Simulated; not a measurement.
Yb, 70 electrons, occupied as [Xe] 4f14 6s2. Method: scalar-relativistic Kohn-Sham, r2SCAN, spin-polarised, spherical densities, finite nucleus; meta-GGA in the generalised Kohn-Sham scheme; Fermi nuclear charge, rms radius 5.3108 fm; computed with a radial shooting solver on a logarithmic mesh with Libxc functionals.

X-ray form factor f0, the Fourier transform of the density (f0(0) = 70):

sin(theta)/lambda (1/angstrom),f0 (electrons)
0.05,68.762
0.1,65.934
0.15,62.660
0.2,59.260
0.25,55.779
0.3,52.322
0.4,45.917
0.5,40.475
0.6,35.907
0.8,28.691
1,23.460
1.25,19.156
1.5,16.498
2,13.014

The calculation behind this took 0.43 s of wall time on one thread (processor not recorded).
